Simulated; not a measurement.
PBE against PBE0 for CH6Cl2Si2 (SMILES ClC[SiH2][SiH2]Cl), multiplicity 1. Each level is taken at its own relaxed geometries (where no basis is named, def2-TZVP; DFT functionals carry a dispersion term only where D3 is named).

The structure compared is the lowest at PBE0 among those that both levels reach and that pass the checks made (modes over 15 cm⁻¹, clear bonding, no singlet with degenerate open orbitals and, where defined, T1 under 0.022 for singlets or 0.03 for open shells and <S²> within 0.1 of the pure value). Its geometry at PBE0:

```xyz
11

Cl    -1.0844     2.0250     1.0999
C     -1.3933     0.9484    -0.2909
Si     0.2369     0.2145    -0.8994
Si     1.2304    -1.0558     0.7993
Cl    -0.1754    -2.4228     1.4577
H     -2.0827     0.1718     0.0411
H     -1.8840     1.5412    -1.0633
H      1.1421     1.3136    -1.3285
H     -0.0432    -0.6691    -2.0665
H      1.6584    -0.2461     1.9650
H      2.3954    -1.8206     0.2855
```
Charge 0, spin multiplicity 1.

| quantity | PBE | PBE0 | PBE − PBE0 |
|---|---|---|---|
| ClC[SiH2][SiH2]Cl (C1) above ClC[SiH2][SiH2]Cl (C1) [another conformation, C–Si–Si–Cl torsions 86° against 53°] (kcal/mol) | 1.0 | 1.1 | 0.0 |
| ClC[SiH2][SiH2]Cl (C1) above ClC[SiH2][SiH2]Cl (C1) [another conformation, Cl–C–Si–Si torsions 179° against 61°] (kcal/mol) | 0.1 | 0.2 | -0.1 |
| mean Cl–C bond (Å) | 1.804 | 1.786 | +0.018 |
| mean Cl–Si bond (Å) | 2.084 | 2.068 | +0.016 |
| mean C–H bond (Å) | 1.098 | 1.090 | +0.007 |
| mean C–Si bond (Å) | 1.900 | 1.888 | +0.012 |
| mean Si–H bond (Å) | 1.496 | 1.486 | +0.010 |
| mean Si–Si bond (Å) | 2.351 | 2.342 | +0.009 |
| highest mode (cm⁻¹) | 3067 | 3154 | -87 |
| harmonic zero-point energy (kcal/mol) | 39.14 | 40.48 | -1.34 |

Energy differences are electronic, without zero-point terms. The ab initio and DFT runs are restricted. Only some starts were tried; other isomers or loose complexes may lie lower. Modes are matched by rank, not by symmetry. 

PBE0 is itself an approximate functional, so these are differences between two approximations. Differences are taken before rounding.
Bonds are judged by distance (1.2 times the sum of covalent radii, 1.32 for bridging hydrogen, 1.5 where pieces are held stiffly; atoms across a flat four-ring of two O, N, S or halogen bridges, and doubly bridged s-block atoms, are not joined).
